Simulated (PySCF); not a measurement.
**Polarisability and C₆ of Am⁺ (americium, charge +1)**

[Rn] 5f7 7s1, high-spin 9S determinant. Calculation: PySCF 2.14, in ANO-RCC-VTZP (9s8p6d4f2g1h, 120 functions); the spin-free X2C one-electron Hamiltonian (Gaussian nucleus). Coupled (time-dependent) response in atomic units; α is the mean over directions. The basis has no added diffuse functions, which lowers α and C₆.

```json
{"method": "PBE0", "mean α (bohr³)": "63.97", "C₆ (like pair)": "596.0", "S(−4)": "2574"}
```

S(−4) is the Cauchy moment in α(ω) = α(0) + S(−4) ω² + …

α(iu) at PBE0:

```csv
u (hartree),α(iu) (bohr³)
0,63.97
0.0500,58.21
0.100,46.39
0.200,27.72
0.300,18.65
0.500,11.50
0.750,8.092
1.00,6.283
1.50,4.234
2.00,3.073
3.00,1.836
5.00,0.8740
```

For an ion, C₆ is the dispersion term alone; charge-induced terms of lower order in 1/R come first.

Spin-orbit coupling, which splits the p, d and f shells strongly at this Z, is absent.
